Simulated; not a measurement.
The numbers below are computed, except where a source is named.
Species: N5+. Configuration: [He]. Level of theory: non-relativistic Kohn-Sham, PBE, spin-unpolarised, spherical densities, point nucleus (a radial shooting solver on a logarithmic mesh with Libxc functionals).

Normalised radial functions P(r) = r R(r), r in bohr:

```
   r/bohr * 1s (the largest magnitude, 1.88, reaches the edge; | marks zero)
  0.01229 |           *
   0.0155 |             *
  0.01954 |                 *
  0.02445 |                    *
  0.03083 |                         *
  0.03889 |                              *
  0.04904 |                                   *
  0.06135 |                                        *
  0.07737 |                                              *
  0.09758 |                                                  *
   0.1231 |                                                     *
    0.154 |                                                      *
   0.1942 |                                                    *
   0.2448 |                                               *
   0.3088 |                                      *
   0.3894 |                            *
   0.4872 |                   *
   0.6144 |          *
   0.7748 |    *
```

1s: eigenvalue -511.05 eV, 0 radial nodes, <r> = 0.227 bohr, 90 % of the charge inside 0.407 bohr.

Run time: the calculation behind this took 0.14 s of wall time on one thread (processor not recorded).
